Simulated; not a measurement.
The numbers below are computed, except where a source is named.
Species: Db I. Configuration: [Rn] 5f14 6d3 7s2.

Code: a radial shooting solver on a logarithmic mesh with Libxc functionals. Model: scalar-relativistic Kohn-Sham, PBE, spin-polarised, spherical densities, finite nucleus; open shells are filled with parallel spins first (spin-orbit coupling, left out, can overturn this in heavy ions); Fermi nuclear charge, rms radius 5.96 fm (estimated from 0.836 A^(1/3) + 0.57 fm); hard spherical wall at 3.5 bohr.

Energy parts (hartree):
part                        energy
total                  -39446.8369
kinetic                 49656.5759
electron-nucleus      -102901.4918
Hartree                 14402.2083
exchange-correlation     -604.1293

Orbitals (lengths in bohr, moments of r in powers of bohr; r(90%) holds 90 % of the orbital's charge):
[
 {"orbital": "1s up", "occ.": "1", "eigenvalue (hartree)": "-5939.226", "r(90%)": "0.0208", "<r^4>": "9.317e-08", "<1/r>": "159.7", "<r^2>": "0.0001756"},
 {"orbital": "1s down", "occ.": "1", "eigenvalue (hartree)": "-5939.226", "r(90%)": "0.0208", "<r^4>": "9.317e-08", "<1/r>": "159.7", "<r^2>": "0.0001756"},
 {"orbital": "2s up", "occ.": "1", "eigenvalue (hartree)": "-1171.761", "r(90%)": "0.0730", "<r^4>": "0.00001185", "<1/r>": "37.73", "<r^2>": "0.002575"},
 {"orbital": "2s down", "occ.": "1", "eigenvalue (hartree)": "-1171.758", "r(90%)": "0.0730", "<r^4>": "0.00001185", "<1/r>": "37.73", "<r^2>": "0.002575"},
 {"orbital": "2p up", "occ.": "3", "eigenvalue (hartree)": "-918.3252", "r(90%)": "0.0743", "<r^4>": "0.00001275", "<1/r>": "28.72", "<r^2>": "0.002515"},
 {"orbital": "2p down", "occ.": "3", "eigenvalue (hartree)": "-918.3228", "r(90%)": "0.0743", "<r^4>": "0.00001275", "<1/r>": "28.72", "<r^2>": "0.002515"},
 {"orbital": "3s up", "occ.": "1", "eigenvalue (hartree)": "-307.6177", "r(90%)": "0.177", "<r^4>": "0.0004179", "<1/r>": "13.66", "<r^2>": "0.01660"},
 {"orbital": "3s down", "occ.": "1", "eigenvalue (hartree)": "-307.6171", "r(90%)": "0.177", "<r^4>": "0.0004179", "<1/r>": "13.66", "<r^2>": "0.01660"},
 {"orbital": "3p up", "occ.": "3", "eigenvalue (hartree)": "-239.2510", "r(90%)": "0.192", "<r^4>": "0.0005656", "<1/r>": "11.20", "<r^2>": "0.01901"},
 {"orbital": "3p down", "occ.": "3", "eigenvalue (hartree)": "-239.2504", "r(90%)": "0.192", "<r^4>": "0.0005656", "<1/r>": "11.20", "<r^2>": "0.01901"},
 {"orbital": "3d up", "occ.": "5", "eigenvalue (hartree)": "-191.8230", "r(90%)": "0.181", "<r^4>": "0.0004478", "<1/r>": "10.19", "<r^2>": "0.01607"},
 {"orbital": "3d down", "occ.": "5", "eigenvalue (hartree)": "-191.8214", "r(90%)": "0.181", "<r^4>": "0.0004478", "<1/r>": "10.19", "<r^2>": "0.01607"},
 {"orbital": "4s up", "occ.": "1", "eigenvalue (hartree)": "-83.98319", "r(90%)": "0.368", "<r^4>": "0.007943", "<1/r>": "5.990", "<r^2>": "0.07468"},
 {"orbital": "4s down", "occ.": "1", "eigenvalue (hartree)": "-83.98123", "r(90%)": "0.368", "<r^4>": "0.007943", "<1/r>": "5.990", "<r^2>": "0.07468"},
 {"orbital": "4p up", "occ.": "3", "eigenvalue (hartree)": "-61.78775", "r(90%)": "0.408", "<r^4>": "0.01204", "<1/r>": "5.039", "<r^2>": "0.09124"},
 {"orbital": "4p down", "occ.": "3", "eigenvalue (hartree)": "-61.78598", "r(90%)": "0.408", "<r^4>": "0.01204", "<1/r>": "5.039", "<r^2>": "0.09124"},
 {"orbital": "4d up", "occ.": "5", "eigenvalue (hartree)": "-43.71070", "r(90%)": "0.431", "<r^4>": "0.01469", "<1/r>": "4.531", "<r^2>": "0.09842"},
 {"orbital": "4d down", "occ.": "5", "eigenvalue (hartree)": "-43.70855", "r(90%)": "0.431", "<r^4>": "0.01469", "<1/r>": "4.531", "<r^2>": "0.09841"},
 {"orbital": "4f up", "occ.": "7", "eigenvalue (hartree)": "-26.03458", "r(90%)": "0.428", "<r^4>": "0.01414", "<1/r>": "4.186", "<r^2>": "0.09105"},
 {"orbital": "4f down", "occ.": "7", "eigenvalue (hartree)": "-26.03261", "r(90%)": "0.428", "<r^4>": "0.01413", "<1/r>": "4.186", "<r^2>": "0.09105"},
 {"orbital": "5s up", "occ.": "1", "eigenvalue (hartree)": "-19.74548", "r(90%)": "0.725", "<r^4>": "0.1228", "<1/r>": "2.803", "<r^2>": "0.2971"},
 {"orbital": "5s down", "occ.": "1", "eigenvalue (hartree)": "-19.74054", "r(90%)": "0.725", "<r^4>": "0.1228", "<1/r>": "2.803", "<r^2>": "0.2971"},
 {"orbital": "5p up", "occ.": "3", "eigenvalue (hartree)": "-12.51790", "r(90%)": "0.836", "<r^4>": "0.2153", "<1/r>": "2.345", "<r^2>": "0.3900"},
 {"orbital": "5p down", "occ.": "3", "eigenvalue (hartree)": "-12.51393", "r(90%)": "0.836", "<r^4>": "0.2153", "<1/r>": "2.345", "<r^2>": "0.3900"},
 {"orbital": "5d up", "occ.": "5", "eigenvalue (hartree)": "-6.16904", "r(90%)": "0.977", "<r^4>": "0.3987", "<1/r>": "1.982", "<r^2>": "0.5170"},
 {"orbital": "5d down", "occ.": "5", "eigenvalue (hartree)": "-6.16540", "r(90%)": "0.977", "<r^4>": "0.3974", "<1/r>": "1.982", "<r^2>": "0.5165"},
 {"orbital": "5f up", "occ.": "7", "eigenvalue (hartree)": "-0.38751", "r(90%)": "1.43", "<r^4>": "1.896", "<1/r>": "1.451", "<r^2>": "0.9951"},
 {"orbital": "5f down", "occ.": "7", "eigenvalue (hartree)": "-0.37315", "r(90%)": "1.41", "<r^4>": "1.796", "<1/r>": "1.460", "<r^2>": "0.9738"},
 {"orbital": "6s up", "occ.": "1", "eigenvalue (hartree)": "-2.61721", "r(90%)": "1.59", "<r^4>": "2.836", "<1/r>": "1.197", "<r^2>": "1.403"},
 {"orbital": "6s down", "occ.": "1", "eigenvalue (hartree)": "-2.59059", "r(90%)": "1.58", "<r^4>": "2.767", "<1/r>": "1.204", "<r^2>": "1.388"},
 {"orbital": "6p up", "occ.": "3", "eigenvalue (hartree)": "-0.94027", "r(90%)": "2.07", "<r^4>": "7.579", "<1/r>": "0.9008", "<r^2>": "2.294"},
 {"orbital": "6p down", "occ.": "3", "eigenvalue (hartree)": "-0.88646", "r(90%)": "2.06", "<r^4>": "7.365", "<1/r>": "0.9105", "<r^2>": "2.258"},
 {"orbital": "6d up", "occ.": "3", "eigenvalue (hartree)": "0.35454", "r(90%)": "2.62", "<r^4>": "19.54", "<1/r>": "0.6432", "<r^2>": "3.880"},
 {"orbital": "6d down", "occ.": "0", "eigenvalue (hartree)": "0.43053", "r(90%)": "2.62", "<r^4>": "19.48", "<1/r>": "0.6467", "<r^2>": "3.866"},
 {"orbital": "6f up", "occ.": "0", "eigenvalue (hartree)": "1.43282", "r(90%)": "2.89", "<r^4>": "33.50", "<1/r>": "0.5731", "<r^2>": "5.262"},
 {"orbital": "6f down", "occ.": "0", "eigenvalue (hartree)": "1.50535", "r(90%)": "2.90", "<r^4>": "33.84", "<1/r>": "0.5658", "<r^2>": "5.298"},
 {"orbital": "7s up", "occ.": "1", "eigenvalue (hartree)": "0.38797", "r(90%)": "2.84", "<r^4>": "30.54", "<1/r>": "0.5915", "<r^2>": "5.008"},
 {"orbital": "7s down", "occ.": "1", "eigenvalue (hartree)": "0.46100", "r(90%)": "2.84", "<r^4>": "30.76", "<1/r>": "0.5876", "<r^2>": "5.031"},
 {"orbital": "7p up", "occ.": "0", "eigenvalue (hartree)": "1.05919", "r(90%)": "2.94", "<r^4>": "35.85", "<1/r>": "0.6137", "<r^2>": "5.328"},
 {"orbital": "7p down", "occ.": "0", "eigenvalue (hartree)": "1.11940", "r(90%)": "2.94", "<r^4>": "36.20", "<1/r>": "0.6083", "<r^2>": "5.367"},
 {"orbital": "7d up", "occ.": "0", "eigenvalue (hartree)": "2.11418", "r(90%)": "3.01", "<r^4>": "35.25", "<1/r>": "0.6759", "<r^2>": "5.015"},
 {"orbital": "7d down", "occ.": "0", "eigenvalue (hartree)": "2.16588", "r(90%)": "3.01", "<r^4>": "35.43", "<1/r>": "0.6759", "<r^2>": "5.029"}
]

The highest occupied level is 7s down at 12.544 eV. The configuration is held as typed, so some empty levels lie below it. The pressure on the wall is 401 GPa.

Timing: the run behind this took 0.28 s (wall time) on one thread (processor not recorded).
